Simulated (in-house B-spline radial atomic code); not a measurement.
**Ionising Am³⁺ with different functionals**

Computed with a radial B-spline atomic code at the basis-set limit: four-component Dirac-Coulomb Hamiltonian, Fermi nucleus of rms radius 5.9048 fm, spin-restricted, spherical fractional occupations for the functionals. The ionisation energy is the difference of two self-consistent energies, [Rn] 5f6 → [Rn] 5f5, without Breit or QED terms; ε is the level of the shell that loses the electron (mean over j). The electron is taken from both j subshells in proportion to 2j + 1, so the result is a j average, not the step between ground levels.

Hybrids are left out here: with spherical fractional occupations of an open shell their exact exchange keeps a self-interaction that integer-occupation calculations don't have.

| method | rung | ΔSCF (eV) | -ε(5f) (eV) |
| --- | --- | --- | --- |
| LDA VWN5 | LDA | 36.97 | 29.57 |
| relativistic LDA | LDA | 37.14 | 29.72 |
| LDA PW92 | LDA | ? | ? |
| LDA exchange-only | LDA | 35.26 | 27.92 |
| PBE | GGA | ? | ? |
| PBEsol | GGA | 36.75 | 29.35 |
| BLYP | GGA | 36.48 | 29.11 |
| RPBE | GGA | 36.66 | 29.26 |
| PW91 | GGA | 36.78 | 29.38 |
| BP86 | GGA | 36.80 | 29.40 |
| AM05 | GGA | 36.76 | 29.35 |
| OLYP | GGA | 37.00 | 29.55 |

Problem. What does LDA PW92 give?

Solution. ΔSCF 36.96 eV, and -ε(5f) = 29.57 eV.

Problem. What does PBE give?

Solution. ΔSCF 36.71 eV, and -ε(5f) = 29.31 eV.

Problem. How do they compare with the NIST value?

Solution. NIST lists 36.8 eV ± 0.4 (semi-empirical, ground level to ground level). Errors run from -1.54 to +0.34 eV; BP86 is closest (-0.00 eV), though others lie within the uncertainty of it, and part of that can be cancellation, since the calculations leave out Breit-QED terms, spin polarisation, the choice among j levels, multiplet and fine-structure energies.

Run times: 12 timed runs behind this needed 3.1 to 3.5 s of wall time each (median 3.1 s), on one thread (processor not recorded).
